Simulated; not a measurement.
Consider the ligand exchange at the Si–N bond: `O=CO[SiH2][NH][AlH2]` + NH₃ → `N[SiH2]OC=O` + `[NH2][AlH2]`.

Gas-phase electronic energies from the program, PBE0-D4/def2-TZVP geometries. CCSD(T)/CBS is the MP2 limit (def2-TZVPP, def2-QZVPP) plus CCSD(T) − MP2 in def2-TZVPP, frozen cores. This one scheme is used for every species. Functionals use def2-TZVPP. B3LYP here is the variant with VWN-RPA as its local correlation; programs differ in this. One conformer a species, not always the lowest.

`O=CO[SiH2][NH][AlH2]`:

Z-matrix (Å, degrees):
```
Si
N 1 1.704
O 1 1.706 2 113.0
H 1 1.478 2 108.9 3 -113.5
H 1 1.480 2 113.6 3 120.8
Al 2 1.787 1 129.6 3 107.8
H 2 1.014 1 113.0 3 -70.4
C 3 1.324 1 117.6 2 61.0
H 6 1.580 2 117.4 1 0.7
H 6 1.581 2 117.7 1 -179.6
O 8 1.201 3 124.5 1 -2.3
H 8 1.100 3 111.7 1 177.8
```

NH₃:

```xyz
4

N    -0.092   -0.258    0.068
H     0.861   -0.277   -0.275
H    -0.659    0.167   -0.656
H    -0.109    0.368    0.863
```

`N[SiH2]OC=O`:

Cartesian coordinates in Å:
```
N -1.923 -0.280 -0.515
Si -0.459 -0.358 0.338
O 0.736 0.540 -0.487
C 1.958 0.601 0.025
O 2.300 0.065 1.042
H -2.508 0.538 -0.487
H -2.080 -0.823 -1.348
H -0.005 -1.763 0.374
H -0.645 0.270 1.661
H 2.627 1.210 -0.603
```

`[NH2][AlH2]`:

Z-matrix (Å, degrees):
```
N
Al 1 1.766
H 1 1.007 2 124.9
H 1 1.007 2 124.9 3 180.0
H 2 1.583 1 117.9 3 -180.0
H 2 1.583 1 117.9 3 0.0
```

```json
{"level": "PBE-D4", "ΔE (kJ/mol)": "13.3", "difference from CCSD(T)/CBS": "-2.7"}
{"level": "r2SCAN-D4", "ΔE (kJ/mol)": "13.6", "difference from CCSD(T)/CBS": "-2.4"}
{"level": "PBE0-D4", "ΔE (kJ/mol)": "14.3", "difference from CCSD(T)/CBS": "-1.7"}
{"level": "B3LYP-D4", "ΔE (kJ/mol)": "13.7", "difference from CCSD(T)/CBS": "-2.3"}
{"level": "ωB97X-V", "ΔE (kJ/mol)": "12.8", "difference from CCSD(T)/CBS": "-3.2"}
{"level": "ωB97M-V", "ΔE (kJ/mol)": "13.3", "difference from CCSD(T)/CBS": "-2.7"}
{"level": "B2PLYP", "ΔE (kJ/mol)": "10.7", "difference from CCSD(T)/CBS": "-5.3"}
{"level": "PBE", "ΔE (kJ/mol)": "8.8", "difference from CCSD(T)/CBS": "-7.2"}
{"level": "r2SCAN", "ΔE (kJ/mol)": "12.2", "difference from CCSD(T)/CBS": "-3.8"}
{"level": "PBE0", "ΔE (kJ/mol)": "10.2", "difference from CCSD(T)/CBS": "-5.8"}
{"level": "B3LYP", "ΔE (kJ/mol)": "6.5", "difference from CCSD(T)/CBS": "-9.5"}
{"level": "HF/def2-TZVPP", "ΔE (kJ/mol)": "9.0", "difference from CCSD(T)/CBS": "-7.0"}
{"level": "MP2/def2-TZVPP", "ΔE (kJ/mol)": "16.8", "difference from CCSD(T)/CBS": "0.8"}
{"level": "SCS-MP2/def2-TZVPP", "ΔE (kJ/mol)": "15.3", "difference from CCSD(T)/CBS": "-0.7"}
{"level": "CCSD/def2-TZVPP", "ΔE (kJ/mol)": "15.1", "difference from CCSD(T)/CBS": "-0.9"}
{"level": "CCSD(T)/def2-TZVPP", "ΔE (kJ/mol)": "16.9", "difference from CCSD(T)/CBS": "0.9"}
{"level": "HF/def2-QZVPP", "ΔE (kJ/mol)": "9.0", "difference from CCSD(T)/CBS": "-7.0"}
{"level": "MP2/def2-QZVPP", "ΔE (kJ/mol)": "16.3", "difference from CCSD(T)/CBS": "0.3"}
{"level": "SCS-MP2/def2-QZVPP", "ΔE (kJ/mol)": "14.7", "difference from CCSD(T)/CBS": "-1.3"}
{"level": "HF/CBS(def2)", "ΔE (kJ/mol)": "9.0", "difference from CCSD(T)/CBS": "-7.0"}
{"level": "MP2/CBS(def2)", "ΔE (kJ/mol)": "15.9", "difference from CCSD(T)/CBS": "-0.1"}
{"level": "CCSD/CBS(def2)", "ΔE (kJ/mol)": "14.3", "difference from CCSD(T)/CBS": "-1.7"}
{"level": "CCSD(T)/CBS", "ΔE (kJ/mol)": "16.0", "difference from CCSD(T)/CBS": "0"}
```

Largest T1 diagnostic among the species: 0.015.

The D4 term adds +7.1 kJ/mol with B3LYP and +4.1 kJ/mol with PBE0; it sums over pairs of atoms, weighted by their polarisabilities, and B3LYP, whose exchange is more repulsive, gets the larger term. In def2-TZVPP, CCSD(T) changes the Hartree–Fock value by +7.9 kJ/mol (the triples alone add +1.8 kJ/mol) and MP2 changes it by +7.8 kJ/mol.

CCSD(T)/CBS has its own doubt, a few kJ/mol and more with outer-core shells, so smaller differences from it don't rank the levels.

Wall times of runs on species here (4 to 12 atoms): PBE0-D4/def2-TZVPP single point (4 runs), 0.46 to 4.8 s each on 2 to 4 threads; r2SCAN-D4/def2-TZVPP single point (4 runs), 1.4 to 8.5 s each on 2 to 4 threads; wB97X-V/def2-TZVPP single point (4 runs), 1.9 to 13 s each on 2 to 4 threads; PBE0-D4/def2-TZVP relaxation (4 runs), 2.4 to 58 s each on 2 to 4 threads; MP2/def2-QZVPP single point (2 runs), 11 to 38 s each on 4 threads; PBE0-D4/def2-TZVP vibrational analysis (3 runs), 7.5 s to 4.6 min each on 2 to 4 threads. They ran on various AMD EPYC, Arm Neoverse and Intel Xeon processors (where recorded). Some hosts were shared with other jobs. The program was a development build.
